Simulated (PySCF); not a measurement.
AcH₃: breathing scan

All numbers come from PySCF, PBE0, basis Ac Stuttgart RSC 1997 with ECP60, H def2-TZVP (scalar-relativistic core potentials, no spin–orbit coupling, density fitting).

Rigid scan from the singlet minimum (Ac–H 2.178 Å (×3); H–Ac–H 106.3° (×3)). Coordinate: all bonds to the central atom scaled together. Energies in kJ/mol from the minimum.

Q: Predict the curve at 0.88, 0.92, 0.96, 1.00, 1.04, 1.08, 1.14, 1.22, 1.35.

A: 
| scale of all bonds to the centre | E (kJ/mol) | dipole size (D) |
| --- | --- | --- |
| 0.88 | 91.6 | 4.80 |
| 0.92 | 37.4 | 5.19 |
| 0.96 | 8.6 | 5.55 |
| 1.00 | 0.0 | 5.88 |
| 1.04 | 7.2 | 6.18 |
| 1.08 | 26.7 | 6.45 |
| 1.14 | 72.9 | 6.81 |
| 1.22 | 154.7 | 7.22 |
| 1.35 | 309.9 | 7.73 |

At long bonds a restricted determinant can lie too high, and another spin state can fall below this curve.

No spin–orbit coupling is included, which matters more the heavier the element.

Other isomers or separated fragments may lie lower.

The scan took 18 s on 2 threads of a shared Arm Neoverse V1 host; the process peaked at 1.6 GiB. Launch command: `OMP_NUM_THREADS=2 python axn.py task.json out`.
